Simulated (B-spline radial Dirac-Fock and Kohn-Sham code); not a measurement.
## Ionisation of each subshell: Pu³⁶⁺

System: plutonium as Pu³⁶⁺ in the configuration [Kr] 4d10 4f12; nuclear rms radius 5.8948 fm (A = 244).

Input file task.json (cfg lists n, l and occupation; rrms is the nuclear radius in fm):

```json
{"items": [{
  "Z": 94,
  "q": 36,
  "cfg": [[1, 0, 2], [2, 0, 2], [2, 1, 6], [3, 0, 2], [3, 1, 6], [3, 2, 10], [4, 0, 2], [4, 1, 6], [4, 2, 10], [4, 3, 12]],
  "A": 244,
  "rrms": 5.8948,
  "do": ["binding"]
}]}
```

Command: `python xray_run.py task.json out`

These are calculated numbers from a radial finite-basis atomic code; the model is Dirac-Fock energy differences between relaxed states, corrected for Breit and QED terms. No correlation. Energies are counted from the vacuum level.

All terms are in eV, carry their sign (relaxation lowers the binding energy) and add up to the binding energy; ⟨r⟩ is the mean radius of the orbital in the initial state.

```csv
subshell,−ε (Koopmans),relaxation,Breit,self-energy,vacuum polarisation,binding energy,⟨r⟩ (bohr)
K,123929.8,-86.15,-516.67,-372.83,96.01,123050.2,0.013
L1,24516.4,-44.54,-65.31,-61.97,15.43,24360.0,0.055
L2,23680.0,-50.30,-107.93,-6.17,1.97,23517.6,0.044
L3,19410.2,-44.04,-56.90,-5.82,-0.43,19303.0,0.055
M1,7198.0,-19.06,-13.61,-14.70,3.65,7154.3,0.142
M2,6818.7,-20.54,-22.56,-1.91,0.53,6774.2,0.133
M3,5814.5,-17.44,-11.33,-1.63,-0.12,5783.9,0.152
M4,5222.0,-20.77,-10.21,0.81,-0.14,5191.7,0.131
M5,5021.8,-19.74,-6.95,0.31,-0.13,4995.2,0.136
N1,2723.9,-4.06,-3.74,-4.14,1.03,2713.0,0.304
N2,2550.2,-4.26,-6.02,-0.52,0.15,2539.6,0.302
N3,2270.9,-3.21,-2.86,-0.45,-0.03,2264.3,0.334
N4,1994.3,-3.56,-2.33,0.20,-0.04,1988.6,0.327
N5,1941.7,-3.23,-1.48,0.07,-0.03,?,0.337
"N6,7",1578.8,-3.90,-0.46,0.14,-0.02,1574.6,0.320
```

Q: Which binding energy belongs in the row of N5?

A: 1937.0 eV, the sum of the terms in that row (to rounding).

For the deepest level, K (1s), the Breit terms make up -0.420 % of the binding energy, QED -0.225 % and orbital relaxation -0.070 %.

Spin-orbit splittings: 2p 4214.6 eV, 3p 990.3 eV, 3d 196.4 eV, 4p 275.3 eV, 4d 51.63 eV.

Going to the tabulated ground configuration of the next ion removes an electron from N6,7 (4f), computed at 1574.6 eV. NIST lists 1500 ± 70 eV as the ionisation energy of this species (theoretical), -74.58 eV from the computed value. Where a p, d or f shell is open in either ion the computed value averages over both j values and all terms, while the table refers to the lowest levels; that difference holds spin-orbit splitting (largest in heavy or highly charged ions), term energies where several electrons share open shells, and correlation, and it can reach 10 % or more.
